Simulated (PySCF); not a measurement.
One conformer, non-relativistic, rapidly exchanging positions averaged, isolated molecule. Geometry from GFN2-xTB; NMR shieldings at PBE0/pcSseg-1/GIAO; PySCF 2.14.0 with density-fitted response routines.

Referencing at the same level of theory: $^{1}$H and $^{13}$C vs TMS. Shifts are as computed. Against solution values, carbons near 30 ppm lie about +3 ppm off and those near 130 ppm about +5 ppm. Of 1211 compounds with measured shifts, 218 miss one by over three times the rms of a fit or turn the order of signals round; such compounds aren't used in these exercises. OH and NH positions are gas-phase values without hydrogen bonding to other molecules.

(1) Order these molecules by the shift of their most shielded carbon-bound hydrogen, lowest δ first.
A. C[SiH2]O[Si@H](C)C(F)F
B. O=[P@@](O)(c1ccco1)C(F)(F)F
C. CC(C)(CF)O[SiH2]O
D. O=Cc1ccc2c(c1)CCC2

(2) Order these molecules by the shift of their most deshielded carbon-bound hydrogen, lowest δ first.
A. O=[P@@](O)(c1ccco1)C(F)(F)F
B. C[SiH2]O[Si@H](C)C(F)F
C. O=Cc1ccc2c(c1)CCC2
D. CC(C)(CF)O[SiH2]O

(3) How many $^{13}$C and $^{1}$H signals does each give (equivalence by symmetry and fast rotation, but not about amide C–N or C=N bonds)? `C[SiH2]O[Si@H](C)C(F)F`, `CC(C)(CF)O[SiH2]O`, `O=Cc1ccc2c(c1)CCC2`, `O=[P@@](O)(c1ccco1)C(F)(F)F`

Results:

(1) A (0.30 ppm, hydrogen on a methyl carbon bonded to Si), C (1.39 ppm, hydrogen on a methyl carbon), D (2.19 ppm, hydrogen on an sp3 CH2 in a ring), B (6.87 ppm, hydrogen on an aromatic CH).

(2) D (4.48 ppm, hydrogen on an sp3 CH2 bonded to F), B (6.14 ppm, hydrogen on an sp3 CH bonded to 2 F and Si), A (7.89 ppm, hydrogen on an aromatic CH next to the ring oxygen), C (10.14 ppm, hydrogen on an aldehyde carbonyl carbon).

(3) C[SiH2]O[Si@H](C)C(F)F: 3 C, 6 H; CC(C)(CF)O[SiH2]O: 3 C, 4 H; O=Cc1ccc2c(c1)CCC2: 10 C, 7 H; O=[P@@](O)(c1ccco1)C(F)(F)F: 5 C, 4 H.

Cost: 4 timed runs behind this (PBE0/pcSseg-1 NMR shielding; inputs of 16 to 21 atoms) took 47 s to 2.5 min of wall time each, on one thread of Arm Neoverse V1 or Intel Xeon at 2.5 GHz (where recorded). Some hosts were shared, so the times are rough.
